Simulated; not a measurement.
The numbers below are computed, except where a source is named.
Rf4+, configuration [Rn] 5f14 (the NIST ground configuration). Code: a radial shooting solver on a logarithmic mesh with Libxc functionals. Model: scalar-relativistic Kohn-Sham, Wu-Cohen GGA, spin-polarised, spherical densities, point nucleus.

Local quantities along the radius. ELF = 1/(1 + alpha^2) is the electron localisation function; alpha = (tau - tau_W)/tau_unif compares the Pauli kinetic energy density with that of the uniform gas (summed over spins). tau is taken from the large components.

```
   r/bohr * ELF (the largest magnitude, 1, reaches the edge; | marks zero)
0.0008971 |                                                      *
 0.001044 |                                                      *
 0.001226 |                                                      *
 0.001427 |                                                      *
 0.001661 |                                                      *
 0.001934 |                                                      *
 0.002269 |                                                      *
 0.002642 |                                                      *
 0.003075 |                                                      *
 0.003609 |                                                      *
 0.004201 |                                                      *
 0.004891 |                                                     *
 0.005694 |                                                    *
 0.006682 |                                                   *
 0.007779 |                                               *
 0.009056 |                                         *
  0.01054 |                                *
  0.01237 |                       *
   0.0144 |                  *
  0.01677 |                  *
  0.01952 |                      *
  0.02291 |                             *
  0.02667 |                                    *
  0.03104 |                                        *
  0.03643 |                                        *
  0.04241 |                                   *
  0.04937 |                           *
  0.05748 |                    *
  0.06745 |                   *
  0.07853 |                          *
  0.09142 |                                  *
   0.1064 |                                     *
   0.1249 |                                 *
   0.1454 |                      *
   0.1693 |                 *
   0.1986 |                        *
   0.2312 |                                   *
   0.2692 |                                      *
   0.3134 |                                 *
   0.3678 |                    *
   0.4281 |               *
   0.4984 |                        *
   0.5802 |                                 *
   0.6809 |                                 *
   0.7927 |                             *
   0.9228 |                         *
    1.074 |                         *
    1.261 |                           *
    1.468 |                            *
    1.709 |                         *
    2.005 |                 *
    2.334 |       *
    2.717 | *
    3.163 *
    3.712 *
    4.322 *
```

On this mesh the ELF has minima near r = 0.017, 0.067, 0.17, 0.43, 0.92 bohr, which separate the shells, and maxima near 0.036 (0.74), 0.11 (0.70), 0.27 (0.71), 0.68 (0.62), 1.5 (0.53).

The calculation behind this took 0.62 s of wall time on one thread (processor not recorded).
